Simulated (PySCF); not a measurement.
Job file and geometry (Å, from GFN2-xTB) of an NMR shielding run on SMILES [GeH2]([C@H]1BCC(=C)C1)[CH3], C₆H₁₃BGe, GIAO PBE0/pcSseg-1 NMR shielding, non-relativistic, gas phase (PySCF 2.14.0, density-fitted response routines); density fitting, a coarse starting grid and PySCF grid level 2 are the driver's defaults:

```
$ OMP_NUM_THREADS=1 python probes_run.py task.json out

{"job": {"kind": "nmr", "xc": "PBE0", "basis": "pcSseg-1"}, "charge": 0, "multiplicity": 1}
C     -1.659780    -1.397656    -1.028291
C     -1.381545    -0.458011    -0.141737
C     -1.490195     1.027379    -0.371399
B     -0.480588     1.666305     0.658005
C      0.071119     0.504333     1.524396
Ge     1.917540     0.103803     0.832807
C      1.990385    -0.188330    -1.112387
C     -0.835835    -0.701560     1.238170
H     -2.036451    -1.160648    -2.009914
H     -1.535417    -2.445281    -0.806845
H     -2.506616     1.350163    -0.116715
H     -1.356775     1.287263    -1.422995
H     -0.197037     2.796700     0.740434
H      0.198810     0.688088     2.593010
H      2.388676    -1.144177     1.554463
H      2.888827     1.194811     1.226753
H      1.726930     0.725725    -1.637853
H      1.287416    -0.962708    -1.407244
H      2.986624    -0.488662    -1.424910
H     -0.320491    -1.664047     1.311734
H     -1.664519    -0.716547     1.954749
```

Q: Write the output of this run.

A: 
```
coarse grid: 75816 points
cycle   1  E = -2337.3409481113  dE =  1.375e-01  |g| = 9.797e-01  |ddm| = 4.166e+00
cycle   2  E = -2337.2997455567  dE =  4.120e-02  |g| = 1.036e+00  |ddm| = 1.246e+00
cycle   3  E = -2337.4477969329  dE = -1.481e-01  |g| = 1.043e-01  |ddm| = 7.973e-01
cycle   4  E = -2337.4492658963  dE = -1.469e-03  |g| = 6.067e-02  |ddm| = 1.413e-01
cycle   5  E = -2337.4501611980  dE = -8.953e-04  |g| = 1.082e-02  |ddm| = 5.935e-02
cycle   6  E = -2337.4501909412  dE = -2.974e-05  |g| = 2.669e-03  |ddm| = 1.175e-02
cycle   7  E = -2337.4501926418  dE = -1.701e-06  |g| = 7.032e-04  |ddm| = 3.261e-03
final grid: 161336 points
cycle   8  E = -2337.4502960566  dE = -4.447e-08  |g| = 8.854e-04  |ddm| = 3.252e-03
cycle   9  E = -2337.4502959174  dE =  1.392e-07  |g| = 1.159e-03  |ddm| = 2.258e-03
cycle  10  E = -2337.4502962648  dE = -3.474e-07  |g| = 8.306e-05  |ddm| = 1.209e-03
cycle  11  E = -2337.4502962666  dE = -1.765e-09  |g| = 2.187e-05  |ddm| = 9.092e-05
cycle  12  E = -2337.4502962667  dE = -1.010e-10  |g| = 6.915e-06  |ddm| = 2.234e-05
converged SCF energy = -2337.4502962667

GIAO shielding tensors (ppm)
atom      isotropic    diamagn.    paramagn.     s11        s22        s33       span
  0 C       73.035     251.741    -178.706    -32.757     94.879    156.983    189.740
  1 C       21.783     264.021    -242.238    -94.132     25.321    134.160    228.292
  2 C      146.185     251.270    -105.085    136.407    144.765    157.382     20.975
  3 B       13.662     190.065    -176.403    -58.430    -15.596    115.011    173.441
  4 C      144.059     256.276    -112.217    114.423    148.974    168.781     54.358
  5 Ge    1462.874    2754.825   -1291.951   1392.706   1433.987   1561.930    169.224
  6 C      192.085     251.548     -59.463    185.876    191.162    199.215     13.339
  7 C      142.794     248.844    -106.050    116.881    147.977    163.522     46.640
  8 H       26.466      30.921      -4.456     23.101     25.273     31.022      7.921
  9 H       26.309      31.219      -4.910     22.953     25.099     30.876      7.923
 10 H       29.415      29.131       0.284     24.638     27.364     36.244     11.606
 11 H       29.137      31.691      -2.554     26.195     28.291     32.923      6.728
 12 H       23.914      30.231      -6.317     18.653     25.050     28.039      9.386
 13 H       29.237      31.882      -2.645     24.367     27.544     35.800     11.433
 14 H       27.611      29.720      -2.109     21.604     22.458     38.771     17.167
 15 H       27.513      29.331      -1.818     20.752     22.093     39.694     18.942
 16 H       31.842      31.454       0.387     26.950     29.750     38.824     11.874
 17 H       31.050      32.523      -1.474     24.730     30.470     37.949     13.220
 18 H       31.642      28.616       3.026     25.823     27.846     41.255     15.433
 19 H       29.001      33.313      -4.311     25.356     29.036     32.612      7.255
 20 H       28.609      30.885      -2.276     23.805     26.887     35.136     11.332
```

Relativistic effects, spin–orbit coupling among them, are left out; they matter for Ge and for the light atoms bonded to it.

Size and cost of the density-fitted run: 225 basis functions, 95 s wall time on 1 thread of an Arm Neoverse N1, shared host; peak memory 1 GiB.
